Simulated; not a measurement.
Calculated with an electronic-structure code (gas phase, PBE0-D4/def2-TZVP geometries, no zero-point term in ΔE). CCSD(T)/CBS adds triple-zeta CCSD(T) − MP2 to the extrapolated MP2 energy (def2 sets, frozen cores). DFT in def2-TZVPP. B3LYP here is the variant with VWN-RPA as its local correlation; programs differ in this. Elements past krypton have def2 core potentials. For Se, Sn outer-core shells are correlated without core-valence functions, which leaves a few kJ/mol of doubt a bond. Scalar relativity is left out up to krypton. Each species was taken in one conformer, which may not be the lowest.

`[OH][SnH2][SeH]` + `CC=C=N` → `CC([SeH])=C=N` + `[OH][SnH3]`  (formal exchange of groups at the Se–Sn bond)

Problem. Is it downhill or uphill in electronic energy at CCSD(T)/CBS, and by how much? (Estimate.)

Solution. Computed: Uphill: ΔE = +130.9 kJ/mol.

Problem. What do these levels give: r2SCAN-D4, B3LYP-D4, ωB97M-V, HF/def2-QZVPP, MP2/def2-QZVPP, SCS-MP2/def2-QZVPP? (Best estimate.)

Solution. The program gave: r2SCAN-D4 127.1, B3LYP-D4 124.4, ωB97M-V 124.8, HF/def2-QZVPP 137.7, MP2/def2-QZVPP 124.6, SCS-MP2/def2-QZVPP 123.6 kJ/mol.

Largest T1 diagnostic among the species: 0.014.

The D4 term adds −4.6 kJ/mol with B3LYP and −2.4 kJ/mol with PBE0; it sums over pairs of atoms, weighted by their polarisabilities, and B3LYP, whose exchange is more repulsive, gets the larger term. From PBE to PBE0 (25 % exact exchange), in def2-TZVPP and without D4, ΔE moves by +3.5 kJ/mol.

Wall times of runs on species here (6 to 10 atoms): PBE0-D4/def2-TZVPP single point (4 runs), 0.8 to 3.4 s each on 2 to 4 threads; wB97M-V/def2-TZVPP single point (4 runs), 3.2 to 16 s each on 2 to 4 threads; PBE0-D4/def2-TZVP relaxation (4 runs), 5.5 s to 2.1 min each on 2 to 4 threads; CCSD(T)/def2-QZVPP single point, 1.9 min on 4 threads. They ran on Arm Neoverse V1 or Intel Xeon 6975P-C. The hosts were shared, so the times are rough. The program was a development build.
